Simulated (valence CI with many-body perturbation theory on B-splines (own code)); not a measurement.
**Md19+: calculated level list**

Computed by configuration interaction combined with many-body perturbation theory (CI+MBPT): four valence electrons over a frozen Dirac-Fock core [Xe] 4f14 5d10, a basis of 7 s, 7 p, 7 d, 7 f, 4 g, 2 h functions for each j, with the one-electron correlation potential Σ1 (screened to all orders), the two-electron term Σ2, the three-electron term Σ3, Breit, model QED; selected single and double excitations, second order for the rest, scaled by the run's own slope (own B-spline code, finite nucleus).

No measured levels were compared; by estimate terms of the open shell hold to a few per cent of their energy, and close levels can change places; configurations with another count of f electrons can be misplaced by thousands of cm⁻¹.

Levels 181 to 210 of 210, with energies above the lowest level, (5f5/2^2 6s^2) J=4. "Leading %" is the weight of the configuration and term that name the level; weights of strongly mixed levels are sums over their largest components and can fall short. In the jj column 3d3/2^4 stands for four electrons in 3d with j = 3/2. Lifetimes count E1, E2, E3, M1 and M2 decay at the calculated energies, and are blank where another channel may lead or the interval is too uncertain; long ones can be off by a factor of two.

| No. | Configuration | Term | J | E (cm⁻¹) | Leading % | Lifetime | g | Leading jj |
| --- | --- | --- | --- | --- | --- | --- | --- | --- |
| 181 | 5f⁴ | ³G | 3 | 416750 | 47 | 16.4 ns | 0.923 | 5f5/2^2 5f7/2^2 (93 %) |
| 182 | 5f⁴ | ⁵D | 1 | 417200 | 75 | 32.1 ns | 1.490 | 5f5/2^3 5f7/2 (89 %) |
| 183 | 5f⁴ | ⁵G | 5 | 418040 | 34 | 9.88 ns | 1.217 | 5f5/2^2 5f7/2^2 (56 %) |
| 184 | 5f⁴ | ³I | 5 | 419020 | 40 | 11.4 ns | 1.036 | 5f5/2^2 5f7/2^2 (67 %) |
| 185 | 5f⁴ | ³F | 2 | 419410 | 30 | 22.7 ns | 1.211 | 5f5/2^2 5f7/2^2 (76 %) |
| 186 | 5f⁴ | ³P | 1 | 420080 | 61 | 15.7 ns | 1.028 | 5f5/2^2 5f7/2^2 (91 %) |
| 187 | 5f6s²6p | ¹D | 2 | 420440 | 55 | 131 ns | 1.053 | 5f7/2 6s^2 6p3/2 (96 %) |
| 188 | 5f⁴ | ⁵D | 3 | 421220 | 28 | 9.95 ns | 1.250 | 5f5/2^2 5f7/2^2 (65 %) |
| 189 | 5f⁴ | ⁵G | 6 | 422130 | 37 | 10.4 ns | 1.169 | 5f5/2^3 5f7/2 (52 %) |
| 190 | 5f⁴ | ³M | 9 | 424250 | 68 | 75.0 ns | 1.041 | 5f5/2^2 5f7/2^2 (99 %) |
| 191 | 5f⁴ | ³L | 8 | 424290 | 65 | 35.4 ns | 1.012 | 5f5/2^2 5f7/2^2 (94 %) |
| 192 | 5f⁴ | ³F | 4 | 424520 | 51 | 14.4 ns | 1.176 | 5f5/2^2 5f7/2^2 (81 %) |
| 193 | 5f⁴ | ³H | 5 | 424960 | 40 | 736 ps | 1.034 | 5f5/2^2 5f7/2^2 (62 %) |
| 194 | 5f⁴ | ³P | 0 | 425400 | 90 | 24.7 ns |  | 5f5/2^2 5f7/2^2 (96 %) |
| 195 | 5f⁴ | ³F | 2 | 425780 | 35 | 5.21 ns | 0.742 | 5f5/2^2 5f7/2^2 (91 %) |
| 196 | 5f³6p | ⁵K | 5 | 427740 | 39 | 152 ps | 0.837 | 5f5/2^3 6p1/2 (74 %) |
| 197 | 5f⁴ | ⁵D | 2 | 427810 | 56 | 10.4 ns | 1.369 | 5f5/2^2 5f7/2^2 (53 %) |
| 198 | 5f⁴ | ³I | 6 | 428070 | 56 | 19.2 ns | 1.049 | 5f5/2^2 5f7/2^2 (89 %) |
| 199 | 5f⁴ | ³I | 7 | 432330 | 49 | 28.0 ns | 1.060 | 5f5/2^2 5f7/2^2 (75 %) |
| 200 | 5f⁴ | ³F | 3 | 433430 | 32 | 7.34 ns | 1.172 | 5f5/2^2 5f7/2^2 (63 %) |
| 201 | 5f⁴ | ³K | 7 | 434340 | 64 | 42.0 ns | 1.025 | 5f5/2 5f7/2^3 (68 %) |
| 202 | 5f⁴ | ³H | 6 | 434960 | 51 | 18.9 ns | 1.091 | 5f5/2^2 5f7/2^2 (57 %) |
| 203 | 5f⁴ | ³H | 4 | 435520 | 26 | 4.77 ns | 1.102 | 5f5/2^2 5f7/2^2 (75 %) |
| 204 | 5f⁴ | ³M | 10 | 437170 | 69 | 919 ns | 1.067 | 5f5/2^2 5f7/2^2 (84 %) |
| 205 | 5f⁴ | ⁵I | 8 | 437440 | 34 | 111 ns | 1.073 | 5f5/2 5f7/2^3 (67 %) |
| 206 | 5f⁴ | ³H | 4 | 438170 | 39 | 408 ps | 0.911 | 5f5/2^2 5f7/2^2 (47 %) |
| 207 | 5f⁴ | ³K | 6 | 438280 | 41 | 2.63 ns | 1.056 | 5f5/2^2 5f7/2^2 (54 %) |
| 208 | 5f⁴ | ³G | 4 | 440650 | 38 | 9.65 ns | 1.052 | 5f5/2^2 5f7/2^2 (39 %) |
| 209 | 5f⁴ | ³F | 3 | 440950 | 49 | 5.24 ns | 1.026 | 5f5/2^2 5f7/2^2 (65 %) |
| 210 | 5f⁴ | ³H | 5 | 441030 | 51 | 5.70 ns | 1.078 | 5f5/2^2 5f7/2^2 (67 %) |

Where two levels of one J and parity lie close, their mixing, g and order are uncertain.

The calculation behind this took 6.8 min on one thread of Intel Xeon at 2.3 GHz. The host was shared with other jobs.
